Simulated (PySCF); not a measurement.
Structure with atom numbers: `[CH2:1]=[CH:2]/[CH:3]=[N:4]\[NH:5][SiH3:6]` (H(Xn): hydrogen on atom n). Ha(C1) is cis to C3; Hb(C1) is trans to C3.

PySCF calculation with PBE0/pcSseg-1 with gauge-including orbitals and coordinates at the GFN2-xTB level; in vacuum, single conformer, non-relativistic Hamiltonian, rapidly exchanging positions averaged.

References, each an isolated molecule treated in the same way: $^{13}$C (σ = 186.93 ppm) and $^{1}$H (σ = 31.72 ppm) and $^{29}$Si (σ = 349.16 ppm) vs TMS; $^{15}$N (σ = 267.73 ppm) vs NH3.

```tsv
atoms	nucleus	count	δ (ppm)
Ha(C1)	$^{1}$H	1	5.55
C1	$^{13}$C	1	?
H(N5)	$^{1}$H	1	5.55
H(Si6)	$^{1}$H	3	?
Si6	$^{29}$Si	1	-56.5
C2	$^{13}$C	1	?
Hb(C1)	$^{1}$H	1	?
H(C3)	$^{1}$H	1	6.92
N4	$^{15}$N	1	380.1
C3	$^{13}$C	1	139.4
N5	$^{15}$N	1	119.0
H(C2)	$^{1}$H	1	6.75
```

Estimate the values marked ?.

## Answers


- C2: 126.1 ppm, alkene CH; an sp2 carbon of a C=C bond
- C1: 125.4 ppm, terminal =CH2 carbon; as expected for a trigonal carbon in a double bond
- Hb(C1): 5.60 ppm, hydrogen on a terminal =CH2 carbon; attached to an sp2 carbon and in the plane of the double bond
- H(Si6): 4.83 ppm, hydrogen on a silicon bonded to N

The OH or NH signal is concentration- and solvent-dependent in practice; the value given is the gas-phase one. Shifts are as computed. Against solution values, carbons near 30 ppm lie about +3 ppm off and those near 130 ppm about +5 ppm. Of 1211 compounds with measured shifts, 218 miss one by over three times the rms of a fit or turn the order of signals round; such compounds aren't used in these exercises. Experimental scales use liquid or dissolved standards, which lie at an offset from isolated NH3 (liquid NH3: subtract about 20 ppm). Unscaled 15N shifts of sp2 nitrogen come out 20 to 40 ppm too high even then.

The PBE0/pcSseg-1 NMR shielding run behind this (14 atoms in its input) took 39 s of wall time on one thread (processor not recorded).
